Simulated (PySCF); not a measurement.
# Correlation energy of Ra⁷¹⁺ (radium, charge +71)

[Ne] 3s2 3p5, 2P determinant. Computed with PySCF 2.14 in an uncontracted even-tempered set (17 s from 23 bohr⁻², ratio 2.5; 13 p from 30 bohr⁻², ratio 2.5; 4 d from 120 bohr⁻², ratio 2.7; 4 f from 180 bohr⁻², ratio 2.7), with the spin-free X2C one-electron Hamiltonian (Gaussian nucleus). Frozen: 1s2; 15 electrons correlated; the 20 highest virtual orbitals of each spin left out.

```csv
level,correlation energy (mhartree)
CCSD,-686.83
(T),-0.42
CCSD(T),-687.25
```

Diagnostics: T1 = 0.00016, D1 = 0.0007, largest double amplitude 0.011.

Task: Is a single reference adequate?

Result: Yes, within this model without spin-orbit coupling: T1 lies below 0.03 and no double amplitude reaches 0.07.

At this charge the one-electron X2C treatment keeps the bare 1/r₁₂, with no two-electron picture change or Breit term. The effect here is smaller than on the frozen 1s shell; and a scalar Hamiltonian misses the large spin-orbit splitting of the p shells, which matters for ns² → np² pairs.
